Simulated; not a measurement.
Reaction (formal exchange of groups at a C–B bond): `CB(O)[SiH3]` + `[CH3][AlH][CH3]` → `C[CH2][AlH][CH3]` + `OB[SiH3]`

Gas-phase electronic energies from the program, PBE0-D4/def2-TZVP geometries. CCSD(T)/CBS is the MP2 limit (def2-TZVPP, def2-QZVPP) plus CCSD(T) − MP2 in def2-TZVPP, frozen cores. One conformer a species, not always the lowest.

```json
{"species": "`CB(O)[SiH3]`", "CCSD(T)/CBS(def2) energy (Eh)": "-431.35573"}
{"species": "`[CH3][AlH][CH3]`", "CCSD(T)/CBS(def2) energy (Eh)": "-322.33576"}
{"species": "`C[CH2][AlH][CH3]`", "CCSD(T)/CBS(def2) energy (Eh)": "-361.58986"}
{"species": "`OB[SiH3]`", "CCSD(T)/CBS(def2) energy (Eh)": "-392.07510"}
```

(1) Work out ΔE.

Largest T1 diagnostic among the species: 0.014.

Results:

(1) ΔE = (-361.58986) + (-392.07510) − (-431.35573) − (-322.33576) = 0.02653 Eh = +16.6 kcal/mol.

Leaving LDA and LC-ωPBE aside and taking each functional with its dispersion term where it has one, the values, not all of them listed here, spread over 2.6 kcal/mol, from ωB97X-V to B97M-V. LDA lies +0.9 kcal/mol from PBE without D4. At CCSD(T), def2-SVP lies −2.0 kcal/mol from the extrapolated value and def2-TZVPP −0.3 kcal/mol.

Wall times of runs on species here (8 to 13 atoms): CCSD(T)/def2-SVP single point (4 runs), 1.1 to 5.5 s each; PBE0-D4/def2-TZVP vibrational analysis (4 runs), 57 s to 3.1 min each. They ran on 2 to 4 threads of various Arm Neoverse and Intel Xeon processors (where recorded). Some hosts were shared, so the times are rough. The program was a development build.
